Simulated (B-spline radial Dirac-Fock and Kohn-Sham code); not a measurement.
## Kohn-Sham estimates against Dirac-Fock for the levels of Po⁴¹⁺

System: Po⁴¹⁺, configuration 1s2 2s2 2p6 3s2 3p6 3d10 4s2 4p6 4d7.

The density-functional columns are spherical, spin-unpolarised Dirac-Kohn-Sham results without Breit or QED terms: −ε is minus the orbital energy of the initial state and ΔSCF the difference of two total energies. The reference in the last column comes from Dirac-Fock ΔSCF + Breit + QED. All numbers are from an atomic code on a B-spline grid, in eV; a selection of levels is shown. The Kohn-Sham columns are given as differences from the reference. For the 1s level of heavy atoms much of the gap between ΔSCF and the reference is the Breit and QED part, -538.0 eV here; for other levels the error of the functional can be larger.

```tsv
level	LDA −ε − DF	LDA ΔSCF − DF	Dirac-Fock
1s	-168.1	+527.9	94960.6
2s	-204.7	-50.3	18804.2
2p1/2	-145.0	+47.2	18107.6
2p3/2	-170.5	-8.5	15679.9
3s	-121.6	-58.7	5991.8
3p1/2	-99.7	-33.2	5683.7
3p3/2	-98.1	-37.3	5121.0
3d5/2	-74.5	-6.7	4512.1
4s	-56.9	-23.8	2614.0
4p1/2	-42.5	-9.1	2473.9
4p3/2	-43.2	-11.9	2301.9
4d	-29.2	+2.6	2065.4
```

Values without a named source are computed, but for edge energies of neutral atoms, which are taken from tables.
